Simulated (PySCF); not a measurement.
Input for PySCF:
```python
from pyscf import gto, scf, cc

mol = gto.Mole()
mol.atom = '''
    B     0.00000000    0.00000000    0.00000000
'''
mol.basis = 'pcseg-1'
mol.spin = 1
mol.verbose = 4
mol.build()

mf = scf.UHF(mol)
mf.kernel()

mycc = cc.CCSD(mf)
mycc.kernel()
et = mycc.ccsd_t()
print('E(CCSD(T)) = %.10f' % (mycc.e_tot + et))
```

Task: What does this run give for the total energy, SCF-reference dipole moment, SCF-reference <S^2>, SCF-reference HOMO energy?

Result: 
The total energy comes out as -24.5728 Eh and the SCF-reference dipole moment comes out as 0.00 D. The SCF-reference <S^2> is 0.753 and the SCF-reference HOMO energy comes out as -8.48 eV.

These values belong to the state on which the SCF converged, which isn't shown to be the lowest.
